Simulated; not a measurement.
Species: Ta@Si16+, charge 1, multiplicity 1, gas phase. Level: B3LYP-D3(BJ)/def2-SVPD // PBE-D3(BJ)/def2-SVP. B3LYP has the VWN-RPA correlation part, as in Gaussian. The multiplicity was assumed; other spin states weren't computed. def2 core potentials replace the inner electrons of Ta. 1 Ha = 27.2114 eV.

```
state (all at the geometry of the parent)  total energy (Ha)
-----------------------------------------  -----------------
parent, N electrons                              -4687.75238
N − 1 electrons                                  -4687.33657
N + 1 electrons                                  -4687.94552
```

Work out the vertical ionisation energy, the vertical electron affinity, and from them the chemical potential μ = −(IE + EA)/2, the hardness η = IE − EA and the electrophilicity μ²/(2η).

IE = E(N − 1) − E(N) = 0.41581 Ha = 11.31 eV. EA = E(N) − E(N + 1) = 0.19314 Ha = 5.26 eV. Both are measured against an electron at rest far away. Fundamental gap IE − EA = 6.05 eV. μ = −(11.31 + 5.26)/2 = -8.29 eV. η = 6.05 eV. μ²/(2η) = 5.68 eV.
